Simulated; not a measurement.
Co+, 26 electrons, occupied as [Ar] 3d8.

Method: scalar-relativistic Kohn-Sham, PBE, spin-polarised, spherical densities, point nucleus; open shells are filled with parallel spins first; computed with a radial shooting solver on a logarithmic mesh with Libxc functionals.

Energy parts (hartree):
part                       energy
total                 -1392.94096
kinetic                1410.91678
electron-nucleus      -3333.66220
Hartree                 589.22657
exchange-correlation    -59.42211

Orbitals (lengths in bohr, moments of r in powers of bohr):
orbital  occ.  eigenvalue (hartree)     <r^2>       <r^4>   <1/r>
1s up       1             -279.1582  0.004247  0.00004638   27.03
1s down     1             -279.1584  0.004247  0.00004638   27.03
2s up       1             -33.14042   0.07708     0.01036   5.813
2s down     1             -33.10566   0.07697     0.01033   5.817
2p up       3             -28.39617   0.06219    0.007853   5.704
2p down     3             -28.36998   0.06208    0.007820   5.708
3s up       1              -3.91447    0.6988      0.7995   1.824
3s down     1              -3.83829    0.7013      0.8066   1.821
3p up       3              -2.56895    0.8008       1.145   1.676
3p down     3              -2.49425    0.8061       1.165   1.671
3d up       5              -0.47884     1.710       8.797   1.243
3d down     3              -0.41328     1.896       11.45   1.213
4s up       0              -0.41911     8.569       120.4  0.4742
4s down     0              -0.39893     8.999       133.6  0.4616
4p up       0              -0.23939     14.64       361.7  0.3582
4p down     0              -0.22778     15.64       414.1  0.3455

The highest occupied level is 3d down at -11.246 eV. The configuration is held as typed, so some empty levels lie below it. Spin moment in Bohr magnetons: 2. For comparison, the ionisation energy in NIST's Atomic Spectra Database is 17.084 eV (measured). In exact Kohn-Sham theory the highest level is minus the ionisation energy, but local and semilocal functionals leave it too shallow, through self-interaction and a potential that decays too fast; potentials with the right tail come closer.

Timing: the run behind this took 0.18 s on one thread (processor not recorded).
